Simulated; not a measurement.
[Nb(NH3)(CO)5]- (C5H3NNbO5⁻), relaxed as a singlet with RKS r2SCAN-D4/def2-SVP, starting from the GFN2-xTB geometry. Force threshold 0.03 eV/Å.

In the def2 sets Nb takes a core potential; there is no spin–orbit coupling. The restricted singlet is unstable towards broken spin symmetry in Hartree–Fock (as tested in another run); at r2SCAN-D4/def2-SVP this wasn't settled. The highest occupied level of the charge -1 singlet lies above zero (up to 0.01 eV). The electron is either unbound and held by the finite basis, or the level is raised by self-interaction error. The relaxation made no stability test and no search for a lower SCF solution.

Start:

```xyz
15

Nb   -0.1583    0.3722    0.0550
N     0.8861   -2.2396   -0.4020
H     0.1298   -2.8578   -0.6699
H     1.3235   -2.5976    0.4382
H     1.5715   -2.2145   -1.1470
C    -0.9436    2.1524    0.3523
O    -1.4328    3.2030    0.5317
C     1.4232    1.2113   -0.8479
O     2.3123    1.8127   -1.3015
C    -1.7198   -0.3896    1.0587
O    -2.6409   -0.6907    1.7060
C     0.8260    0.5774    1.7891
O     1.3492    0.8617    2.7908
C    -1.1574    0.3272   -1.6861
O    -1.7688    0.4718   -2.6675
```

```csv
step,energy (eV),largest force component (eV/Å),SCF passes
1,-18492.2930,3.804,25
2,-18493.0521,1.009,31
3,-18493.0896,0.336,23
4,-18493.1100,0.126,24
5,-18493.1128,0.046,24
6,-18493.1163,0.139,23
7,-18493.1170,0.072,25
8,-18493.1172,0.005,26
```

Force components are those of the run's own axes.

End:

Cartesian coordinates in Å:
```
Nb -0.105 0.266 0.046
N 0.793 -1.961 -0.338
H 0.049 -2.603 -0.607
H 1.238 -2.339 0.497
H 1.485 -1.963 -1.085
C -0.883 2.132 0.358
O -1.332 3.202 0.535
C 1.519 1.194 -0.935
O 2.390 1.773 -1.461
C -1.780 -0.515 1.071
O -2.730 -0.875 1.653
C 0.907 0.488 1.886
O 1.437 0.686 2.912
C -1.182 0.229 -1.772
O -1.805 0.288 -2.761
```

By distances, no bond broke or formed. The bond that changes most is Nb1–N2, from 2.85 to 2.43 Å (atoms count from 1).

No frequencies were taken in this run, so the end may be a saddle point.

Run time 42 s (4 threads of Arm Neoverse V1 on a shared host).
